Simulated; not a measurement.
The numbers below are computed, except where a source is named.
All-electron atom: Am49+ in [Kr] 4d10. Level of theory: scalar-relativistic Kohn-Sham, PBEsol, spin-polarised, spherical densities, point nucleus (a radial shooting solver on a logarithmic mesh with Libxc functionals). Some entries of the table are withheld. Estimate them.

orbital,occ.,eigenvalue (eV),r(max) (bohr),<r> (bohr)
1s,2,-127968.2,0.007642,(1)
2s,2,-26127.48,0.04589,0.05453
2p,6,-21853.44,(2),0.05132
3s,2,-8383.959,(3),0.1399
3p,6,-7201.559,0.1334,0.1446
3d,10,-6247.111,0.1091,0.1315
4s,2,-3664.609,(4),0.2865
4p,6,(5),0.2967,(6)
4d,10,-2868.695,0.2931,0.3037
4f,0,-2527.225,0.2415,0.2799
5s,0,-2026.753,0.5129,0.5028
5p,0,-1844.154,0.5467,0.5331

Answer. 
(1) 1s <r> (bohr): 0.01299
(2) 2p r(max) (bohr): 0.03963
(3) 3s r(max) (bohr): 0.1299
(4) 4s r(max) (bohr): 0.2797
(5) 4p eigenvalue (eV): -3244.449
(6) 4p <r> (bohr): 0.3035

Time and hardware: the calculation behind this took 0.2 s on one thread (processor not recorded).
